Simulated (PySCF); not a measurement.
H$_{4}$O$_{4}$Si, charge +1, doublet, geometry from GFN2-xTB (a state made from the parent by changing its charge; the spin is typed, not shown lowest).

Input for PySCF:
```python
from pyscf import gto, scf, dft, solvent

mol = gto.M(
    atom='''
O     0.80264486    1.18826879   -0.74504282
Si    0.00220980    0.00035618    0.00009917
O    -1.10858913    0.61273558    1.00011716
O    -0.76874685   -0.91533120   -1.08436441
O     1.06650947   -0.88699192    0.82892290
H     1.07950858    2.05032632   -0.42348323
H    -1.49405727    0.24804540    1.80128560
H    -1.17763548   -0.67867824   -1.92118037
H     1.62670023   -1.61413006    0.54492693
''',
    basis='6-31g',
    charge=1,
    spin=1,
    verbose=4,
)

mf = dft.UKS(mol)
mf.xc = 'b3lyp'
mf = mf.PCM()
mf.with_solvent.method = 'IEF-PCM'
mf.with_solvent.eps = 35.688
mf.with_solvent.vdw_scale = 1.1
mf.kernel()
```

Question: What does this run give for the <S^2>, HOMO energy, Mulliken (on the basis functions themselves) charges in atom order, total energy, nuclear repulsion energy?

Answer: 
```
Quantity                                                                                                                                           Value
------------------------------------------------------------------  ------------------------------------------------------------------------------------
<S^2>                                                                                                                                              0.755
HOMO energy                                                                                                                                     -9.80 eV
Mulliken (on the basis functions themselves) charges in atom order  O1 -0.67, Si2 1.59, O3 -0.65, O4 -0.65, O5 -0.67, H6 0.51, H7 0.52, H8 0.52, H9 0.51
total energy                                                                                                                                -592.5108 Eh
nuclear repulsion energy                                                                                                                     270.6549 Eh
```

These values belong to the state on which the SCF converged, which isn't shown to be the lowest.

Question: Roughly what does it cost on one core?

Answer: around 40 core-seconds (rough).
